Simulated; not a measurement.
Calculated with an electronic-structure code (gas phase, PBE0-D4/def2-TZVP geometries, no zero-point term in ΔE). CCSD(T)/CBS adds triple-zeta CCSD(T) − MP2 to the extrapolated MP2 energy (def2 sets, frozen cores). This one scheme is used for every species. DFT in def2-TZVPP. B3LYP here is the variant with VWN-RPA as its local correlation; programs differ in this. One conformer a species, not always the lowest. Close contacts that the SMILES don't draw, and that count in the energies: S···B 2.13 Å in `CB[SiH](O)S`.

Reaction (formal exchange of groups at a B–Si bond): `CB[SiH](O)S` + `BO` → `CBBO` + `O[SiH2]S`

```tsv
level	ΔE (kJ/mol)	difference from CCSD(T)/CBS
r2SCAN-D4	10.0	8.2
ωB97M-V	3.3	1.5
B2PLYP	-4.2	-6.0
PBE0	7.4	5.6
B3LYP	-11.4	-13.2
SCS-MP2/def2-TZVPP	0.4	-1.4
CCSD(T)/def2-TZVPP	3.6	1.8
HF/def2-QZVPP	-55.7	-57.5
HF/CBS(def2)	-55.9	-57.7
MP2/CBS(def2)	10.8	9.0
CCSD(T)/CBS	1.8	0
```

Largest T1 diagnostic among the species: 0.014.

The D4 term adds +10.7 kJ/mol with B3LYP and +5.7 kJ/mol with PBE0; it sums over pairs of atoms, weighted by their polarisabilities, and B3LYP, whose exchange is more repulsive, gets the larger term. From PBE to PBE0 (25 % exact exchange), in def2-TZVPP and without D4, ΔE moves by −8.8 kJ/mol. In def2-TZVPP, CCSD(T) changes the Hartree–Fock value by +58.1 kJ/mol (the triples alone add +10.7 kJ/mol) and MP2 changes it by +67.1 kJ/mol.

CCSD(T)/CBS has its own doubt, a few kJ/mol and more with outer-core shells, so smaller differences from it don't rank the levels.

Wall times of runs on species here (5 to 12 atoms): PBE0-D4/def2-TZVPP single point (4 runs), 0.65 to 4.7 s each on 2 to 4 threads; PBE0-D4/def2-TZVP vibrational analysis (3 runs), 13 s to 1.9 min each on 2 threads. They ran on various AMD EPYC and Arm Neoverse processors (where recorded). Some hosts were shared with other jobs. The program was a development build.
